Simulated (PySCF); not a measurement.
A calculated (TPSS, PySCF 2.14, cc-pVTZ-X2C, scalar relativity by spin-free X2C-1e) atom or ion has these occupied shells.

```
shell  electrons  orbital energy (eV)  rms radius, mean of both spins (bohr)
   1s          2            -149012.7                                 0.0129
   2s          2             -29021.5                                 0.0525
   2p          6             -23415.0                                 0.0510
   3s          2              -7572.8                                  0.135
   3p          6              -6043.9                                  0.142
   3d         10              -4800.9                                  0.131
   4s          2              -2049.5                                  0.287
   4p          6              -1548.5                                  0.313
   4d         10              -1080.5                                  0.328
   4f         14              -631.68                                  0.317
   5s          2              -483.36                                  0.579
   5p          6              -321.12                                  0.656
   5d         10              -161.12                                  0.765
   6s          2              -78.208                                   1.28
   6p          6              -41.246                                   1.64
   5f         14              -20.586                                   1.17
```

Problem. Name the element and its charge.

Solution. No²⁺ (nobelium, charge +2), in [Rn] 5f14, closed-shell 1S.

The PySCF run behind this needed 13 s (wall time) on 2 threads of Arm Neoverse V2. The host was shared with other jobs, which can slow a run. Work shared with other runs, such as the integrals, isn't counted.
